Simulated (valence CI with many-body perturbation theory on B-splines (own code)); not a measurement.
The numbers below are computed, except where a source is named.
**Og104+: what the settings do**

Level of theory: valence CI with perturbative core correlation (CI+MBPT): four valence electrons over a frozen Dirac-Fock core [Ne], radial functions for each j: 6 s, 6 p, 5 d, 3 f, 1 g, with the one-electron correlation potential Σ1, the two-electron term Σ2, the three-electron term Σ3, Breit, model QED; selected CI, second order for the rest, scaled by the run's own slope (own B-spline code, finite nucleus).

No measured spectrum was set against this ion. As an estimate, large intervals hold to a few tenths of a per cent, small ones and those within an open d or f shell to about a per cent. The start configuration was taken from a lighter ion of the sequence.

The reference run has the lowest level (3s^2 3p1/2^2) J=0 and an ionisation energy of 22516.7 eV. Its largest variational space holds 9999 state functions.

Levels are named by their leading jj configuration (3d3/2^4 stands for four electrons in 3d with j = 3/2), which in mixed levels can hold well under half, so a name can repeat and another be missing.

Changed runs:
A. hole-hole ladder in Σ2 on → off; screening of Σ1 on → off
B. size limit of the variational space 10000 → 6000
C. core polarisation of operators on → off
D. correlating orbitals by l 3 3 3 2 1 → 0 0 0 0 0 (bad on purpose)

Excitation energies of the reference run in eV, and shifts in cm⁻¹:

```csv
Level,Reference,A,B,C,D
(3s^2 3p1/2 3p3/2) J=1,4073.3,-488,-1.1,0,-7671
(3s^2 3p1/2 3p3/2) J=2,4085.9,-457,-3.0,0,-7348
(3s 3p1/2^2 3p3/2) J=2,4400.6,-363,-2.1,0,-7426
(3s 3p1/2^2 3p3/2) J=1,4443.9,-370,-1.1,0,-6620
(3s^2 3p1/2 3d3/2) J=2,4470.6,-882,-2.3,0,-7802
(3s^2 3p1/2 3d3/2) J=1,4568.2,-738,-1.0,0,-5490
(3s 3p1/2^2 3d3/2) J=1,4809.0,-762,-1.3,0,-7072
(3s 3p1/2^2 3d3/2) J=2,4824.3,-758,-3.3,0,-6844
(3s^2 3p1/2 3d5/2) J=2,5200.2,-850,-3.7,0,-8836
(3s^2 3p1/2 3d5/2) J=3,5205.9,-855,-1.8,0,-8043
(3s 3p1/2^2 3d5/2) J=3,5528.6,-744,-2.8,0,-8230
(3s 3p1/2^2 3d5/2) J=2,5558.5,-739,-5.9,0,-7195
Ionisation energy (eV),22516.7,-0.1,-0.0002,0,-2.1
```

No effect on these energies: C.

Time and hardware: 4 timed runs behind this took 3.1 to 7 s of wall time each, on one thread of AMD EPYC 9R45 (Zen 5). The hosts were shared with other jobs.
